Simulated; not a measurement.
Reaction (hydrogenolysis of a C–O bond): `[SiH3]C[O][SbH2]` + H₂ → `C[SiH3]` + `[OH][SbH2]`

Gas-phase electronic energies from the program, PBE0-D4/def2-TZVP geometries. CCSD(T)/CBS is the MP2 limit (def2-TZVPP, def2-QZVPP) plus CCSD(T) − MP2 in def2-TZVPP, frozen cores. This one scheme is used for every species. DFT in def2-TZVPP. Elements past krypton have def2 core potentials. For Sb outer-core shells are correlated without core-valence functions, which leaves a few kJ/mol of doubt a bond. One conformer a species, not always the lowest.

`[SiH3]C[O][SbH2]`:

```xyz
11

Si   -0.822    0.670    1.267
C     0.563    0.905   -0.001
O     1.069   -0.345   -0.443
Sb    0.125   -1.264   -1.917
H    -0.323   -0.072    2.452
H    -1.380    1.981    1.699
H    -1.910   -0.127    0.629
H     0.207    1.534   -0.832
H     1.397    1.453    0.454
H     1.524   -2.155   -2.336
H    -0.450   -2.578   -0.972
```

H₂:

```xyz
2

H     0.241    0.050    0.281
H    -0.241   -0.050   -0.281
```

`C[SiH3]`:

```xyz
8

C    -0.429   -0.156   -0.875
Si    0.384    0.140    0.783
H    -0.273    0.695   -1.541
H    -1.505   -0.304   -0.759
H    -0.014   -1.045   -1.357
H     1.849    0.344    0.622
H     0.172   -1.023    1.688
H    -0.185    1.349    1.439
```

`[OH][SbH2]`:

Cartesian coordinates in Å:
```
O -0.953 -0.131 0.731
Sb 0.851 -0.072 -0.067
H -0.893 -0.433 1.641
H 0.371 -0.834 -1.525
H 0.625 1.470 -0.780
```

| level | ΔE (eV) |
| --- | --- |
| r2SCAN0-D4 | -1.45 |
| ωB97X-V | -1.38 |
| PBE | -1.41 |
| r2SCAN0 | -1.48 |
| MP2/def2-SVP | -1.32 |
| CCSD(T)/def2-SVP | -1.29 |
| CCSD/def2-TZVPP | -1.46 |
| CCSD(T)/def2-TZVPP | -1.40 |

(1) What does CCSD(T)/CBS give? (An estimate is asked.)

(2) What do rigid-rotor, harmonic-oscillator terms from PBE0-D4/def2-TZVP frequencies (298.15 K, 1 bar) make of the CCSD(T)/CBS value? (Best estimate.)

Largest T1 diagnostic among the species: 0.014.

Results:

(1) Computed: -1.40 eV. The listed levels differ from it by -0.05, 0.02, -0.01, -0.08, 0.08, 0.11, -0.06, 0.00 eV.

(2) The program gave: ΔZPE = +0.21 eV, ΔH = -1.23 eV, ΔS = 31 J/(mol·K), ΔG = -1.32 eV. Modes under 50 cm⁻¹ make the entropy rough.

From r2SCAN to r2SCAN0 (25 % exact exchange), in def2-TZVPP and without D4, ΔE moves by −0.06 eV. The D4 term adds +0.16 eV with B3LYP and +0.09 eV with PBE0; it sums over pairs of atoms, weighted by their polarisabilities, and B3LYP, whose exchange is more repulsive, gets the larger term.

B3LYP here is the variant with VWN-RPA as its local correlation; programs differ in this.

CCSD(T)/CBS has its own doubt, a few kJ/mol and more with outer-core shells, so smaller differences from it don't rank the levels.

Wall-clock times of runs on species here (2 to 11 atoms): CCSD(T)/def2-QZVPP single point, 0.15 s on 2 threads; PBE0-D4/def2-TZVPP single point (4 runs), 0.05 to 3.5 s each on 2 to 4 threads; r2SCAN0-D4/def2-TZVPP single point (4 runs), 0.15 to 4.2 s each on 2 to 4 threads; PBE0-D4/def2-TZVP relaxation (4 runs), 0.15 s to 2.2 min each on 2 to 4 threads; CCSD(T)/def2-TZVPP single point (4 runs), 0.1 s to 4.1 min each on 2 to 4 threads; PBE0-D4/def2-TZVP vibrational analysis (4 runs), 0.15 s to 2.3 min each on 2 to 4 threads. They ran on Arm Neoverse V1 or Arm Neoverse V2 (where recorded). Some hosts were shared with other jobs. The program was a development build.
